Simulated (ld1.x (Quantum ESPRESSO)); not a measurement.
# Pseudopotential generation for Ga: TM, LDA (PZ), non-relativistic.

Input for ld1.x (Quantum ESPRESSO) 7.5:

```
&input
   title='Ga', zed=31., rel=0, dft='PZ', iswitch=3,
   config='[Ar] 3d10 4s2 4p1',
   nld=3, rlderiv=1.10, eminld=-12.0, emaxld=5.0, deld=0.04
 /
 &inputp
   pseudotype=2, tm=.true., lloc=2,
   nlcc=.true.,
   file_pseudopw='Ga.UPF', file_wfcaegen='ae.wfc', file_wfcncgen='nc.wfc', file_beta='beta', file_chi='chi'
 /
3
3S  1  0   2.00   0.00  1.00  1.00  0.0
3P  2  1   6.00   0.00  0.85  0.85  0.0
3D  3  2  10.00   0.00  0.80  0.80  0.0
 &test
   configts(1)='3s2 3p6 3d10 4s2 4p1'
 /
```

Command:

```bash
ld1.x < Ga.in > Ga.out
```

Resulting log (shortened: banner, matrices, multipoles, cross overlaps and the repeated all-electron block are left out):

```
[... start of the log left out ...]

      Integrated core pseudo-charge :   7.64

      Wfc   3S  rcut= 0.991  Using Troullier-Martins method

      Wfc   3P  rcut= 0.853  Using Troullier-Martins method

       Warning: n=2, l=0 expected 1 nodes, found 2
       Setting wfc to zero for this iteration
       (This warning will only be printed once per wavefunction)

     ------------------- End of pseudopotential generation -------------------

     Computing logarithmic derivative in   1.10217

       Warning: n=3, l=1 expected 1 nodes, found 0
       Setting wfc to zero for this iteration
       (This warning will only be printed once per wavefunction)

       Warning: n=1, l=0 expected 0 nodes, found 2
       Setting wfc to zero for this iteration
       (This warning will only be printed once per wavefunction)

       Warning: n=2, l=1 expected 0 nodes, found 1
       Setting wfc to zero for this iteration
       (This warning will only be printed once per wavefunction)

     [... 2 repeated lines left out ...]
       (This warning will only be printed once per wavefunction)

 %%%%%%%%%%%%%%%%%%%%%%%%%%%%%%%%%%%%%%%%%%%%%%%%%%%%%%%%%%%%%%%%%%%%%%%%%%%%%%
     Error in routine run_pseudo (1):
     Errors in PS-KS equation
 %%%%%%%%%%%%%%%%%%%%%%%%%%%%%%%%%%%%%%%%%%%%%%%%%%%%%%%%%%%%%%%%%%%%%%%%%%%%%%

     stopping ...
```

The run stopped because the pseudo-atom solver did not find the valence states with the expected number of nodes, which is the usual sign of a ghost state.

The run took about 1.8 s on one core of a shared server CPU.
